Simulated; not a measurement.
`C[N](C)[AlH2]` + `BO[SiH](O)[SiH3]` → `O[SiH]([SiH3])[O][AlH2]` + `BN(C)C`  (redistribution)

Gas-phase electronic energies from the program, PBE0-D4/def2-TZVP geometries. CBS: MP2 limit from def2 TZ/QZ plus the TZ coupled-cluster correction, frozen cores. This one scheme is used for every species. Functionals use def2-TZVPP. B3LYP here is the variant with VWN-RPA as its local correlation; programs differ in this. One conformer a species, not always the lowest.

```csv
level,ΔE (kcal/mol),difference from CCSD(T)/CBS
PBE0-D4,-21.3,0.6
ωB97X-V,-21.2,0.7
B2PLYP,-22.0,-0.1
PBE,-21.0,0.9
r2SCAN,-21.6,0.3
B3LYP,-22.1,-0.2
HF/def2-TZVPP,-22.1,-0.2
MP2/def2-TZVPP,-22.0,-0.1
MP2/CBS(def2),-22.3,-0.4
CCSD/CBS(def2),-22.1,-0.2
CCSD(T)/CBS,-21.9,0
```

Largest T1 diagnostic among the species: 0.014.

CCSD(T)/CBS has its own doubt, a few kJ/mol and more with outer-core shells, so smaller differences from it don't rank the levels.

Wall times of runs on species here: PBE0-D4/def2-TZVP vibrational analysis (3 runs), 3.4 to 5.2 min each. They ran on 2 to 4 threads of Arm Neoverse V1 (where recorded). Some shared hosts; development build.
